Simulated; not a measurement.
Reactions of `B[SiH](F)F`.

Program: an electronic-structure code. Geometries: PBE0-D4/def2-TZVP. ΔE: electronic, gas phase. CBS: MP2 limit from def2 TZ/QZ plus the TZ coupled-cluster correction, frozen cores. This one scheme is used for every species. Elements past krypton have def2 core potentials. For I, W outer-core shells are correlated without core-valence functions, which leaves a few kJ/mol of doubt a bond. Each species was taken in one conformer, which may not be the lowest. Close contacts that the SMILES don't draw, and that count in the energies: I···B 2.47 Å in `BC(Cl)I`.

(1) Order these by ΔE at CCSD(T)/CBS, lowest first. (An estimate is asked.)
A. `B[SiH](F)F` + `C=C(O)BCl` → `B[SiH](F)BCl` + `C=C(O)F`
B. `B[SiH](F)F` → `FB(F)[SiH3]`
C. `B[SiH](F)F` + `CC(Cl)Cl` → `B[SiH](F)Cl` + `CC(F)Cl`
D. `B[SiH](F)F` + `N[SiH](O)O` → `O[SiH](O)N[SiH](F)F` + BH₃
E. `B[SiH](F)F` + `ClC(Cl)I` → `F[SiH](F)Cl` + `BC(Cl)I`
F. `B[SiH](F)F` + `[NH]=[W](=[NH])([OH])[OH]` → `B[SiH](O)F` + `[NH]=[W](=[NH])([OH])[F]`
G. `B[SiH](F)F` + `FCCCCl` → `B[Si](F)(F)F` + `CCCCl`
H. `B[SiH](F)F` + `CC(=S)CF` → `BCC(C)=S` + `F[SiH](F)F`

Largest T1 diagnostic: 0.020, for `[NH]=[W](=[NH])([OH])[OH]`.

Results:

(1) H (-292.0 kJ/mol), E (-259.2 kJ/mol), G (-245.8 kJ/mol), D (-114.0 kJ/mol), B (-29.9 kJ/mol), F (+13.7 kJ/mol), C (+46.3 kJ/mol), A (+248.7 kJ/mol).

Wall-clock times of runs on species here (4 to 12 atoms): PBE0-D4/def2-TZVP relaxation (23 runs), 2 to 61 s each on 2 to 4 threads, plus one NVIDIA H100 GPU for one of the runs; PBE0-D4/def2-TZVP vibrational analysis (20 runs), 3.5 s to 3.3 min each on 2 to 4 threads. They ran on various AMD EPYC, Arm Neoverse and Intel Xeon processors (where recorded). Some hosts and some GPUs were shared with other jobs. The program was a development build.
